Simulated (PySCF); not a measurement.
F3Ge, charge +1, singlet, geometry from GFN2-xTB (a state made from the parent by changing its charge).

Input for PySCF:
```python
from pyscf import gto, scf, dft

mol = gto.M(
    atom='''
F    -1.06955497   -1.29731150    0.03732072
Ge    0.00000000    0.00000000   -0.00000000
F     1.65849644   -0.27790088   -0.02276996
F    -0.58894146    1.57521237   -0.01455076
''',
    basis='def2-svp',
    charge=1,
    verbose=4,
)

mf = dft.RKS(mol)
mf.xc = 'camb3lyp'
mf.kernel()
mf.analyze()
```

**Question.** Predict the nuclear repulsion energy from CAMB3LYP/def2-SVP (PySCF).

**Answer.** 316.0063 Eh

**Question.** What total energy does CAMB3LYP/def2-SVP give?

**Answer.** -2375.775711 Ha

**Question.** Estimate the number of basis functions that CAMB3LYP/def2-SVP returns for this input.

**Answer.** 74
